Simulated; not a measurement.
Th24+, 66 electrons, occupied as [Kr] 4d10 4f14 5s2 5p4 (the NIST ground configuration).

Calculated with a radial shooting solver on a logarithmic mesh with Libxc functionals: Dirac Kohn-Sham, relativistic LDA (MacDonald-Vosko exchange, VWN5 correlation), spin-unpolarised, spherical densities, finite nucleus; open shells fill j = l - 1/2 first; Fermi nuclear charge, rms radius 5.7848 fm.

Energy parts (hartree):
part                       energy
total                 -26222.3573
kinetic                31604.3124
electron-nucleus      -65832.4749
Hartree                 8366.1596
exchange-correlation    -360.3544

Orbitals (lengths in bohr, moments of r in powers of bohr; r(90%) holds 90 % of the orbital's charge):
orbital  occ.  eigenvalue (hartree)      <r>  r(90%)       <r^4>  <1/r>
1s1/2       2             -4020.890  0.01418  0.0262   2.246e-07  117.1
2s1/2       2             -763.3155  0.05874  0.0927  0.00003074  29.50
2p1/2       2             -737.3597  0.04768  0.0805  0.00001766  29.46
2p3/2       4             -613.1017  0.05757  0.0935  0.00003202  22.15
3s1/2       2             -207.1733   0.1526   0.225    0.001090  10.78
3p1/2       2             -195.2047   0.1434   0.217   0.0009249  10.70
3p3/2       4             -166.6479   0.1612   0.241    0.001427  8.763
3d3/2       4             -147.2806   0.1390   0.216   0.0009044  8.675
3d5/2       6             -141.3692   0.1443   0.223    0.001026  8.273
4s1/2       2             -67.35722   0.3311   0.474     0.02196  4.644
4p1/2       2             -61.95104   0.3293   0.477     0.02233  4.541
4p3/2       4             -54.47880   0.3643   0.526     0.03295  3.875
4d3/2       4             -45.72697   0.3604   0.533     0.03426  3.705
4d5/2       6             -44.32030   0.3709   0.548     0.03811  3.565
4f5/2       6             -32.77416   0.3580   0.553     0.03879  3.313
4f7/2       8             -32.40503   0.3629   0.560     0.04073  3.261
5s1/2       2             -29.33305   0.6572   0.918      0.3152  2.195
5p1/2       2             -27.10675   0.6744   0.947      0.3547  2.112
5p3/2       2             -24.96633   0.7293    1.02      0.4809  1.890

The highest occupied level is 5p3/2 at -679.37 eV. The density falls to 0.001 e/bohr^3 at r = 1.56 bohr.

Time and hardware: the run behind this took 0.14 s of wall time on one thread (processor not recorded).
